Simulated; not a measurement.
Relaxation of TiCpCl2(PH3) (C₅H₈Cl₂PTi) with UKS r2SCAN-D4/def2-SVP.

```sh
$ dft run in.yaml --threads 4 --pin off --events-out ev --progress --plain --max-ram 6963MiB
```

```yaml
crystal:
  periodic: [false, false, false]
  atoms:
    - {symbol: Ti, position_ang: [0.126520, 0.565310, -0.597990]}
    - {symbol: C, position_ang: [0.004590, -0.744590, 1.306590]}
    - {symbol: C, position_ang: [-0.952680, 0.305880, 1.347460]}
    - {symbol: C, position_ang: [-0.245640, 1.532960, 1.346390]}
    - {symbol: C, position_ang: [1.144770, 1.238190, 1.271240]}
    - {symbol: C, position_ang: [1.287810, -0.170330, 1.267970]}
    - {symbol: H, position_ang: [-0.212720, -1.802450, 1.407570]}
    - {symbol: H, position_ang: [-2.018030, 0.186310, 1.509100]}
    - {symbol: H, position_ang: [-0.679330, 2.516250, 1.491510]}
    - {symbol: H, position_ang: [1.952980, 1.957500, 1.365480]}
    - {symbol: H, position_ang: [2.226450, -0.710110, 1.300550]}
    - {symbol: Cl, position_ang: [1.764450, -0.098400, -1.967640]}
    - {symbol: Cl, position_ang: [-0.746950, 2.078350, -1.844890]}
    - {symbol: P, position_ang: [-0.794330, -1.356500, -1.897690]}
    - {symbol: H, position_ang: [-0.000280, -2.465140, -2.136180]}
    - {symbol: H, position_ang: [-0.855370, -0.965450, -3.225010]}
    - {symbol: H, position_ang: [-2.002230, -2.067780, -1.944470]}
basis:
  gaussian: {orbitals: def2-SVP}
magnetization: {spin_polarized: true, initial_magnetization: 1}
hamiltonian: {xc: r2scan, dispersion: d4}
scf: {lower_state_search: "off"}
output: {orbitals: {seedname: orbitals}}
relax: {f_tol: 0.03, max_steps: 70}
```

Run time 4.1 min (4 threads of Arm Neoverse V1 on a shared host).

Positions (Å) and forces (eV/Å) at steps 1, 2, 3, 4, 5, 6, 7, 10, 11, 12, 13, 16, 17 of 17:

```xyz
17
step=1 energy=-62745.6602 eV
Ti    0.127    0.565   -0.598    0.030   -0.282   -0.621
C     0.005   -0.745    1.307    0.068   -0.218    0.444
C    -0.953    0.306    1.347   -0.346   -0.052    0.555
C    -0.246    1.533    1.346    0.030    0.213    0.732
C     1.145    1.238    1.271    0.170   -0.077    0.809
C     1.288   -0.170    1.268    0.213   -0.034    0.710
H    -0.213   -1.802    1.408   -0.056   -0.244   -0.240
H    -2.018    0.186    1.509   -0.269   -0.024   -0.208
H    -0.679    2.516    1.492   -0.102    0.217   -0.283
H     1.953    1.958    1.365    0.161    0.126   -0.329
H     2.226   -0.710    1.301    0.215   -0.118   -0.300
Cl    1.764   -0.098   -1.968    1.275   -0.183   -0.447
Cl   -0.747    2.078   -1.845   -0.866    1.232   -0.765
P    -0.794   -1.357   -1.898   -0.431   -0.156    0.244
H     0.000   -2.465   -2.136    0.599   -0.639    0.089
H    -0.855   -0.965   -3.225   -0.018    0.402   -0.685
H    -2.002   -2.068   -1.944   -0.673   -0.163    0.296
17
step=2 energy=-62746.1370 eV
Ti    0.154    0.598   -0.626    0.192   -0.094   -0.289
C     0.007   -0.754    1.332   -0.136   -0.336   -0.030
C    -0.955    0.300    1.371   -0.321   -0.021    0.129
C    -0.243    1.529    1.396   -0.158    0.259    0.180
C     1.151    1.230    1.343    0.190    0.178    0.160
C     1.295   -0.179    1.331    0.350   -0.206   -0.073
H    -0.219   -1.827    1.304    0.053    0.196    0.002
H    -2.042    0.178    1.419    0.153    0.041   -0.061
H    -0.689    2.528    1.426    0.078   -0.142   -0.057
H     1.968    1.960    1.316   -0.122   -0.122   -0.029
H     2.240   -0.725    1.232   -0.168    0.116    0.013
Cl    1.947   -0.062   -1.920    0.076    0.026    0.045
Cl   -0.842    2.189   -1.833   -0.165    0.121   -0.054
P    -0.823   -1.403   -1.905   -0.051    0.164    0.218
H     0.011   -2.523   -2.085    0.096   -0.216    0.002
H    -0.878   -0.968   -3.242   -0.033    0.015   -0.237
H    -2.081   -2.070   -1.860   -0.032    0.023    0.080
17
step=3 energy=-62746.1770 eV
Ti    0.175    0.626   -0.644    0.154   -0.064   -0.105
C     0.000   -0.761    1.297   -0.088   -0.090   -0.079
C    -0.961    0.296    1.353   -0.096   -0.014    0.003
C    -0.244    1.524    1.408   -0.073    0.043    0.043
C     1.151    1.220    1.364    0.038    0.023   -0.019
C     1.292   -0.191    1.311    0.112   -0.059   -0.008
H    -0.228   -1.829    1.243    0.024    0.077    0.018
H    -2.047    0.180    1.363    0.077    0.029   -0.007
H    -0.686    2.522    1.425    0.033   -0.048    0.007
H     1.967    1.946    1.338   -0.035   -0.045    0.011
H     2.233   -0.734    1.200   -0.065    0.048    0.026
Cl    2.006   -0.016   -1.901   -0.041    0.060    0.030
Cl   -0.887    2.216   -1.822   -0.048   -0.022    0.008
P    -0.803   -1.395   -1.885   -0.032    0.100    0.032
H    -0.002   -2.555   -2.035   -0.004   -0.037    0.029
H    -0.888   -1.022   -3.249   -0.024   -0.053   -0.019
H    -2.079   -2.026   -1.764    0.066    0.051    0.030
17
step=4 energy=-62746.2010 eV
Ti    0.223    0.665   -0.674    0.070   -0.005   -0.031
C    -0.012   -0.777    1.223    0.043    0.132   -0.011
C    -0.969    0.284    1.298    0.107    0.066   -0.041
C    -0.247    1.507    1.409   -0.024   -0.137   -0.072
C     1.148    1.197    1.380   -0.081   -0.131   -0.009
C     1.286   -0.214    1.290   -0.109    0.064   -0.031
H    -0.241   -1.840    1.144   -0.004   -0.040    0.012
H    -2.054    0.175    1.273    0.000    0.022    0.001
H    -0.682    2.504    1.444   -0.014    0.036    0.015
H     1.967    1.918    1.391    0.025    0.010    0.025
H     2.225   -0.755    1.193    0.047   -0.032   -0.009
Cl    2.074    0.093   -1.926   -0.119    0.060    0.060
Cl   -0.931    2.227   -1.824    0.026   -0.078    0.039
P    -0.784   -1.350   -1.852   -0.070   -0.173   -0.273
H    -0.016   -2.555   -1.900   -0.107    0.150    0.010
H    -0.921   -1.139   -3.264    0.021   -0.057    0.351
H    -2.068   -1.940   -1.603    0.189    0.112   -0.035
17
step=5 energy=-62746.2113 eV
Ti    0.236    0.684   -0.684    0.044   -0.073   -0.009
C    -0.021   -0.781    1.192    0.007    0.089   -0.012
C    -0.973    0.284    1.268    0.064    0.011    0.007
C    -0.248    1.500    1.400    0.000   -0.064   -0.016
C     1.146    1.183    1.385   -0.022   -0.049   -0.048
C     1.279   -0.225    1.271   -0.056    0.040    0.032
H    -0.254   -1.843    1.106   -0.005   -0.024    0.005
H    -2.058    0.181    1.234   -0.008    0.014   -0.005
H    -0.679    2.500    1.448   -0.006    0.015    0.010
H     1.968    1.900    1.422    0.008   -0.002    0.005
H     2.217   -0.769    1.172    0.021   -0.020    0.004
Cl    2.084    0.149   -1.941   -0.036    0.041    0.025
Cl   -0.951    2.221   -1.826   -0.006   -0.036    0.008
P    -0.756   -1.350   -1.822   -0.096   -0.037   -0.152
H    -0.026   -2.573   -1.861   -0.033    0.084    0.021
H    -0.919   -1.166   -3.226    0.015   -0.029    0.147
H    -2.047   -1.894   -1.538    0.111    0.040   -0.020
17
step=6 energy=-62746.2161 eV
Ti    0.247    0.678   -0.687    0.059    0.016   -0.005
C    -0.029   -0.783    1.187   -0.038   -0.020   -0.025
C    -0.972    0.289    1.257   -0.005   -0.023    0.036
C    -0.239    1.498    1.392    0.001    0.028    0.010
C     1.151    1.171    1.383    0.028    0.014    0.002
C     1.274   -0.238    1.272    0.026   -0.001    0.012
H    -0.270   -1.844    1.105   -0.002    0.006   -0.005
H    -2.058    0.197    1.216    0.002    0.007   -0.005
H    -0.664    2.502    1.443    0.006   -0.011   -0.004
H     1.980    1.880    1.429   -0.012   -0.015   -0.011
H     2.209   -0.790    1.179   -0.013    0.002    0.009
Cl    2.105    0.216   -1.942   -0.021    0.012    0.010
Cl   -0.997    2.169   -1.826   -0.038    0.025   -0.032
P    -0.754   -1.332   -1.831    0.005   -0.023    0.089
H    -0.019   -2.547   -1.833    0.000   -0.037   -0.013
H    -0.930   -1.194   -3.227    0.005    0.026   -0.067
H    -2.034   -1.871   -1.516   -0.001   -0.006   -0.001
17
step=7 energy=-62746.2187 eV
Ti    0.246    0.678   -0.682    0.005   -0.029    0.019
C    -0.058   -0.773    1.204    0.011    0.019   -0.035
C    -0.978    0.317    1.274   -0.004   -0.021    0.008
C    -0.221    1.513    1.394    0.001    0.024   -0.013
C     1.163    1.159    1.382    0.014    0.002   -0.028
C     1.257   -0.253    1.278   -0.001   -0.013    0.024
H    -0.321   -1.829    1.124   -0.003   -0.006    0.006
H    -2.066    0.248    1.236   -0.006    0.002   -0.013
H    -0.627    2.524    1.435    0.002    0.001    0.014
H     2.005    1.853    1.417    0.005   -0.006    0.001
H     2.181   -0.824    1.191   -0.007   -0.005   -0.008
Cl    2.107    0.257   -1.946   -0.019    0.023    0.011
Cl   -1.065    2.112   -1.828   -0.011    0.015   -0.011
P    -0.726   -1.349   -1.838    0.036    0.007    0.072
H     0.034   -2.547   -1.912    0.005   -0.015    0.002
H    -0.950   -1.159   -3.222    0.008    0.010   -0.053
H    -1.980   -1.928   -1.506   -0.036   -0.008    0.004
17
step=10 energy=-62746.2233 eV
Ti    0.229    0.694   -0.681   -0.027    0.027   -0.017
C    -0.100   -0.765    1.195   -0.036    0.013    0.022
C    -0.985    0.350    1.289    0.017   -0.018    0.006
C    -0.191    1.524    1.402    0.007   -0.019    0.001
C     1.184    1.128    1.367   -0.006    0.002   -0.002
C     1.232   -0.287    1.253    0.004    0.018   -0.023
H    -0.396   -1.813    1.120   -0.002    0.019   -0.010
H    -2.075    0.316    1.248    0.021   -0.002    0.012
H    -0.567    2.546    1.464    0.005   -0.010   -0.004
H     2.048    1.794    1.397   -0.009   -0.007   -0.002
H     2.137   -0.886    1.146   -0.013    0.007    0.009
Cl    2.090    0.404   -1.963    0.033    0.004   -0.013
Cl   -1.198    2.039   -1.815    0.017   -0.015    0.022
P    -0.678   -1.357   -1.828   -0.023   -0.054   -0.054
H     0.069   -2.569   -1.839   -0.021    0.031    0.007
H    -0.845   -1.206   -3.231    0.012   -0.001    0.068
H    -1.954   -1.912   -1.524    0.022    0.004   -0.020
17
step=11 energy=-62746.2243 eV
Ti    0.222    0.696   -0.680   -0.025    0.021   -0.005
C    -0.112   -0.761    1.198   -0.034    0.011    0.013
C    -0.986    0.361    1.299    0.021   -0.011   -0.002
C    -0.181    1.528    1.404    0.010   -0.024    0.014
C     1.190    1.120    1.360   -0.012    0.004   -0.009
C     1.226   -0.294    1.245    0.004    0.012   -0.011
H    -0.418   -1.806    1.124   -0.001    0.021   -0.008
H    -2.077    0.336    1.266    0.023   -0.001    0.008
H    -0.548    2.553    1.468    0.005   -0.012   -0.003
H     2.060    1.779    1.385   -0.012   -0.007   -0.004
H     2.124   -0.902    1.131   -0.015    0.011    0.009
Cl    2.089    0.441   -1.961    0.012    0.004   -0.013
Cl   -1.238    2.018   -1.803    0.021   -0.014    0.013
P    -0.670   -1.362   -1.829   -0.011   -0.057   -0.064
H     0.078   -2.574   -1.820   -0.026    0.033   -0.001
H    -0.808   -1.216   -3.236    0.013   -0.004    0.072
H    -1.951   -1.918   -1.552    0.028    0.013   -0.009
17
step=12 energy=-62746.2252 eV
Ti    0.208    0.699   -0.678    0.006    0.010   -0.021
C    -0.131   -0.754    1.207   -0.017    0.013   -0.001
C    -0.989    0.378    1.319    0.021   -0.002   -0.006
C    -0.168    1.535    1.410    0.010   -0.028    0.013
C     1.198    1.111    1.350   -0.016    0.005   -0.008
C     1.214   -0.305    1.233   -0.005    0.000   -0.003
H    -0.453   -1.795    1.133    0.002    0.020    0.002
H    -2.079    0.367    1.299    0.024    0.000    0.002
H    -0.522    2.565    1.477    0.005   -0.011   -0.001
H     2.077    1.758    1.363   -0.017   -0.008   -0.003
H     2.103   -0.925    1.113   -0.017    0.015    0.003
Cl    2.077    0.493   -1.968   -0.015    0.003    0.006
Cl   -1.286    1.994   -1.789    0.021   -0.024    0.015
P    -0.648   -1.376   -1.833   -0.032   -0.027   -0.053
H     0.091   -2.591   -1.804   -0.015    0.033    0.000
H    -0.751   -1.228   -3.242    0.011   -0.008    0.059
H    -1.940   -1.924   -1.590    0.034    0.011   -0.003
17
step=13 energy=-62746.2256 eV
Ti    0.205    0.700   -0.677    0.007   -0.006   -0.020
C    -0.138   -0.751    1.209    0.001    0.007   -0.005
C    -0.989    0.384    1.325    0.014    0.007    0.002
C    -0.162    1.537    1.414    0.003   -0.016   -0.001
C     1.201    1.107    1.347   -0.010    0.003    0.003
C     1.209   -0.309    1.229   -0.007   -0.010   -0.003
H    -0.466   -1.790    1.135    0.003    0.015    0.005
H    -2.080    0.378    1.310    0.019    0.001   -0.002
H    -0.511    2.568    1.482    0.004   -0.008    0.000
H     2.083    1.750    1.355   -0.015   -0.008    0.001
H     2.095   -0.934    1.107   -0.013    0.012    0.000
Cl    2.072    0.512   -1.973   -0.023    0.002    0.014
Cl   -1.305    1.976   -1.785    0.008   -0.007    0.005
P    -0.644   -1.377   -1.835   -0.011   -0.017   -0.034
H     0.097   -2.591   -1.794   -0.011    0.016   -0.001
H    -0.729   -1.232   -3.243    0.004   -0.005    0.037
H    -1.937   -1.928   -1.605    0.028    0.014    0.001
17
step=16 energy=-62746.2261 eV
Ti    0.191    0.705   -0.677    0.025    0.005   -0.008
C    -0.174   -0.740    1.210   -0.007    0.001   -0.001
C    -0.993    0.414    1.346    0.001   -0.006    0.001
C    -0.137    1.545    1.422   -0.002    0.004    0.004
C     1.214    1.083    1.335    0.003   -0.010   -0.002
C     1.185   -0.332    1.209    0.000    0.016   -0.004
H    -0.531   -1.770    1.140    0.001   -0.002   -0.004
H    -2.083    0.435    1.342   -0.004    0.001   -0.001
H    -0.461    2.584    1.500    0.002   -0.003   -0.001
H     2.110    1.705    1.334    0.001    0.001   -0.001
H     2.053   -0.977    1.072    0.002   -0.002    0.004
Cl    2.051    0.615   -1.988   -0.012    0.003    0.009
Cl   -1.392    1.911   -1.766   -0.003    0.001   -0.002
P    -0.606   -1.386   -1.839    0.004    0.004    0.031
H     0.132   -2.599   -1.762    0.004   -0.012   -0.004
H    -0.656   -1.262   -3.249   -0.002    0.006   -0.020
H    -1.903   -1.931   -1.630   -0.011   -0.007   -0.001
17
step=17 energy=-62746.2262 eV
Ti    0.193    0.705   -0.677    0.017   -0.001   -0.003
C    -0.174   -0.740    1.209   -0.006    0.002    0.003
C    -0.993    0.413    1.344    0.002   -0.005    0.001
C    -0.138    1.545    1.422   -0.002    0.003    0.000
C     1.214    1.083    1.335    0.001   -0.006    0.000
C     1.186   -0.331    1.208    0.000    0.010   -0.003
H    -0.530   -1.770    1.137    0.001    0.000   -0.002
H    -2.083    0.435    1.339   -0.002    0.001    0.000
H    -0.461    2.584    1.500    0.001   -0.003   -0.001
H     2.110    1.705    1.335    0.000    0.000   -0.001
H     2.053   -0.977    1.073    0.000   -0.002    0.002
Cl    2.053    0.617   -1.987   -0.011    0.002    0.006
Cl   -1.391    1.910   -1.766   -0.001    0.000   -0.003
P    -0.607   -1.387   -1.836    0.004    0.007    0.013
H     0.131   -2.601   -1.764    0.003   -0.006   -0.001
H    -0.660   -1.259   -3.245   -0.002    0.002   -0.014
H    -1.903   -1.932   -1.626   -0.008   -0.004    0.001
```

The relaxation made no stability test and no search for a lower SCF solution. No other spin state of charge 0 was run.
